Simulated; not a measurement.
Species: the tungsten ion W3+. Configuration: [Xe] 4f14 5d3. Method: Dirac Kohn-Sham, PBE, spin-unpolarised, spherical densities, point nucleus; open shells fill j = l - 1/2 first; computed with a radial shooting solver on a logarithmic mesh with Libxc functionals.

Unscreened Slater integrals over Kohn-Sham orbitals (cm^-1). Large and small components are both included. Empty in this configuration: 5d5/2.

integral          value
F0(5d3/2,5d3/2)  114290
F2(5d3/2,5d3/2)   59643
F0(5d3/2,4f7/2)  146930
F2(5d3/2,4f7/2)   34982
G3(5d3/2,4f7/2)   12007
G5(5d3/2,4f7/2)  9318.9
F0(5d3/2,4f5/2)  147160
F2(5d3/2,4f5/2)   34461
G1(5d3/2,4f5/2)   13408
G3(5d3/2,4f5/2)   11638
F0(5d3/2,5p3/2)  130000
F2(5d3/2,5p3/2)   64595
G1(5d3/2,5p3/2)   78297
G3(5d3/2,5p3/2)   48303
F0(5d3/2,5d5/2)  112780
F2(5d3/2,5d5/2)   58833
G2(5d3/2,5d5/2)   58781
G4(5d3/2,5d5/2)   38854
F0(4f7/2,4f7/2)  331470
F2(4f7/2,4f7/2)  159910
F4(4f7/2,4f7/2)  100810
F6(4f7/2,4f7/2)   72669
F0(4f7/2,4f5/2)  333970
F2(4f7/2,4f5/2)  161160
F4(4f7/2,4f5/2)  101610
G2(4f7/2,4f5/2)  160540
G4(4f7/2,4f5/2)  101240
G6(4f7/2,4f5/2)   72985
F0(4f7/2,5p3/2)  191010
F2(4f7/2,5p3/2)   60237
G2(4f7/2,5p3/2)   26254
G4(4f7/2,5p3/2)   21222
F0(4f7/2,5d5/2)  143430
F2(4f7/2,5d5/2)   33189
F4(4f7/2,5d5/2)   15588
G1(4f7/2,5d5/2)   12807
G3(4f7/2,5d5/2)   11140
G5(4f7/2,5d5/2)  8674.3
F0(4f5/2,4f5/2)  336530
F2(4f5/2,4f5/2)  162460
F4(4f5/2,4f5/2)  102450
F0(4f5/2,5p3/2)  191480
F2(4f5/2,5p3/2)   59572
G2(4f5/2,5p3/2)   25420
G4(4f5/2,5p3/2)   20651
F0(4f5/2,5d5/2)  143650
F2(4f5/2,5d5/2)   32687
F4(4f5/2,5d5/2)   15247
G1(4f5/2,5d5/2)   12266
G3(4f5/2,5d5/2)   10772
G5(4f5/2,5d5/2)  8409.4
F0(5p3/2,5p3/2)  155900
F2(5p3/2,5p3/2)   84129
F0(5p3/2,5d5/2)  127650
F2(5p3/2,5d5/2)   62612
G1(5p3/2,5d5/2)   74717
G3(5p3/2,5d5/2)   46108
F0(5d5/2,5d5/2)  111330
F2(5d5/2,5d5/2)   58125
F4(5d5/2,5d5/2)   38415

Cost: the calculation behind this took 0.26 s of wall time on one thread of Arm Neoverse N1. The host was shared, so the time is rough.
